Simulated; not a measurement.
Results of a calculation; reference values are marked as such.
Species: Ba+. Configuration: [Xe] 6s1.

Level of theory: scalar-relativistic Kohn-Sham, AM05, spin-polarised, spherical densities, finite nucleus; open shells are filled with parallel spins first (spin-orbit coupling, left out, can overturn this in heavy ions); Fermi nuclear charge, rms radius 4.8378 fm (a radial shooting solver on a logarithmic mesh with Libxc functionals).

Energy parts (eV):
| part | energy |
|---|---|
| total | -221202.54 |
| kinetic | 233450.21 |
| electron-nucleus | -535075.98 |
| Hartree | 85628.82 |
| exchange-correlation | -5205.59 |

Orbitals (lengths in bohr, moments of r in powers of bohr; <r^-3> diverges for s and p1/2; r(max) is where P^2 peaks):
| orbital | occ. | eigenvalue (eV) | <r^-3> | r(max) | <1/r> | <r^4> |
|---|---|---|---|---|---|---|
| 1s up | 1 | -37225.40 | - | 0.01644 | 60.65 | 2.079e-06 |
| 1s down | 1 | -37225.40 | - | 0.01644 | 60.65 | 2.079e-06 |
| 2s up | 1 | -5889.887 | - | 0.09295 | 13.95 | 0.0003475 |
| 2s down | 1 | -5889.881 | - | 0.09296 | 13.95 | 0.0003475 |
| 2p up | 3 | -5284.241 | 7017 | 0.07465 | 13.27 | 0.0002528 |
| 2p down | 3 | -5284.235 | 7017 | 0.07465 | 13.27 | 0.0002528 |
| 3s up | 1 | -1247.368 | - | 0.2666 | 5.037 | 0.01444 |
| 3s down | 1 | -1247.360 | - | 0.2666 | 5.037 | 0.01444 |
| 3p up | 3 | -1053.186 | 1379 | 0.2608 | 4.781 | 0.01509 |
| 3p down | 3 | -1053.178 | 1379 | 0.2608 | 4.781 | 0.01509 |
| 3d up | 5 | -770.6683 | 189.8 | 0.2150 | 4.534 | 0.01275 |
| 3d down | 5 | -770.6608 | 189.8 | 0.2150 | 4.534 | 0.01275 |
| 4s up | 1 | -249.0423 | - | 0.6251 | 2.085 | 0.3842 |
| 4s down | 1 | -249.0269 | - | 0.6251 | 2.085 | 0.3841 |
| 4p up | 3 | -186.3541 | 289.8 | 0.6537 | 1.920 | 0.5109 |
| 4p down | 3 | -186.3363 | 289.8 | 0.6537 | 1.920 | 0.5108 |
| 4d up | 5 | -95.3110 | 32.00 | 0.6955 | 1.655 | 0.9150 |
| 4d down | 5 | -95.2863 | 32.00 | 0.6955 | 1.655 | 0.9146 |
| 5s up | 1 | -39.3724 | - | 1.470 | 0.8068 | 13.41 |
| 5s down | 1 | -39.3183 | - | 1.470 | 0.8074 | 13.26 |
| 5p up | 3 | -24.3811 | 39.50 | 1.670 | 0.6814 | 26.79 |
| 5p down | 3 | -24.2815 | 39.84 | 1.669 | 0.6845 | 25.85 |
| 5d up | 0 | -7.2417 | 1.868 | 2.421 | 0.4128 | 237.3 |
| 5d down | 0 | -6.7645 | 2.026 | 2.362 | 0.4251 | 226.7 |
| 6s up | 1 | -7.8973 | - | 3.870 | 0.2929 | 611.4 |
| 6p up | 0 | -5.2197 | 4.653 | 4.721 | 0.2379 | 1407 |

The highest occupied level is 6s up at -7.897 eV. The spin density at the nucleus is 16.89 e/bohr^3 (1s 0.07, 2s 0.01, 3s -0.01, 4s -0.02, 5s -0.13, 6s 16.96). Summed over all electrons, <r^2> = 65.01 bohr^2, which gives a Langevin (diamagnetic) susceptibility term of -51.5 x 10^-6 cm^3/mol. The density falls to 0.001 e/bohr^3 at r = 4.73 bohr.

Cost: the calculation behind this took 0.25 s on one thread (processor not recorded).
